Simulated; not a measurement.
A set of 12 reactions (β-hydride elimination), with CCSD(T)/CBS values in kJ/mol:

| reaction | ΔE |
| --- | --- |
| `CC(C)[O][InH][NH2]` → `[NH2][InH2]` + `CC(C)=O` | 106.7 |
| `C[O][Ge][S]C` → `C[S][GeH]` + `C=O` | 184.0 |
| `C[NH][InH][OH]` → `[OH][InH2]` + `C=N` | 138.1 |
| `CO[Si](Cl)(Cl)N(C)C` → `CO[SiH](Cl)Cl` + `C=NC` | 181.8 |
| `CN[SiH](C)O` → `C[SiH2]O` + `C=N` | 194.6 |
| `CC[SiH](Cl)OC` → `CO[SiH2]Cl` + `C=C` | 151.9 |
| `C[NH][AlH][F]` → `[F][AlH2]` + `C=N` | 220.4 |
| `C[CH2][AlH][OH]` → `[OH][AlH2]` + `C=C` | 133.6 |
| `CO[Si](F)(F)F` → `F[SiH](F)F` + `C=O` | 219.9 |
| `C[CH2][ZnH]` → `[ZnH2]` + `C=C` | 118.0 |
| `C[O][In]([CH3])[Cl]` → `[CH3][InH][Cl]` + `C=O` | 143.9 |
| `C[N](C)[Au]` → `[AuH]` + `C=NC` | 25.8 |

Computed with an electronic-structure code on PBE0-D4/def2-TZVP structures; ΔE is electronic, products minus reactants. CBS: MP2 limit from def2 TZ/QZ plus the TZ coupled-cluster correction, frozen cores. This one scheme is used for every species. DFT in def2-TZVPP. B3LYP here is the variant with VWN-RPA as its local correlation; programs differ in this. Elements past krypton have def2 core potentials. For Au, Ge, In outer-core shells are correlated without core-valence functions, which leaves a few kJ/mol of doubt a bond. Scalar relativity is left out up to krypton. One conformer a species, not always the lowest.

(1) Give the mean, mean absolute and largest difference (level minus CCSD(T)/CBS, kJ/mol) for: PBE-D4, r2SCAN-D4, B3LYP-D4, ωB97X-V, B2PLYP, PBE, PBE0, B3LYP, HF/def2-TZVPP, MP2/def2-TZVPP, SCS-MP2/def2-TZVPP, MP2/def2-QZVPP, HF/CBS(def2), CCSD/CBS(def2). (An estimate is asked.)

The largest T1 diagnostic in the set is 0.029, for `C[N](C)[Au]` (customary mark 0.02).

CCSD(T)/CBS is a level of theory with its own doubt, and the functionals carry their triple-zeta basis error, so these figures describe this set and don't rank the functionals.

Results:

(1) The calculation gave: 
```tsv
level	mean	mean absolute	largest
PBE-D4	-0.9	7.5	-20.1
r2SCAN-D4	4.9	8.0	-14.5
B3LYP-D4	-8.9	8.9	-23.8
ωB97X-V	2.3	6.3	-13.7
B2PLYP	-11.9	11.9	-24.1
PBE	-10.2	11.3	-30.6
PBE0	-0.1	7.3	-22.7
B3LYP	-23.7	23.7	-40.4
HF/def2-TZVPP	-35.2	35.2	-53.8
MP2/def2-TZVPP	7.4	7.5	15.7
SCS-MP2/def2-TZVPP	-6.3	6.4	-12.5
MP2/def2-QZVPP	10.8	10.8	16.6
HF/CBS(def2)	-35.1	35.1	-53.7
CCSD/CBS(def2)	-1.9	2.6	-9.7
```

Wall times of runs on species here (2 to 17 atoms): PBE-D4/def2-TZVPP single point (29 runs), 0.4 to 16 s each on 2 to 4 threads, plus one NVIDIA H100 GPU for 3 of the runs; r2SCAN-D4/def2-TZVPP single point (29 runs), 0.75 to 30 s each on 2 to 4 threads, plus one NVIDIA H100 GPU for 3 of the runs; MP2/def2-QZVPP single point (19 runs), 4.8 to 35 s each on 2 to 4 threads, plus one NVIDIA H100 GPU for 3 of the runs; PBE0-D4/def2-TZVP vibrational analysis (25 runs), 3 s to 3.7 min each on 2 to 4 threads, plus one NVIDIA H100 GPU for one of the runs. They ran on various AMD EPYC, Arm Neoverse and Intel Xeon processors (where recorded). Some hosts and some GPUs were shared with other jobs. The program was a development build.
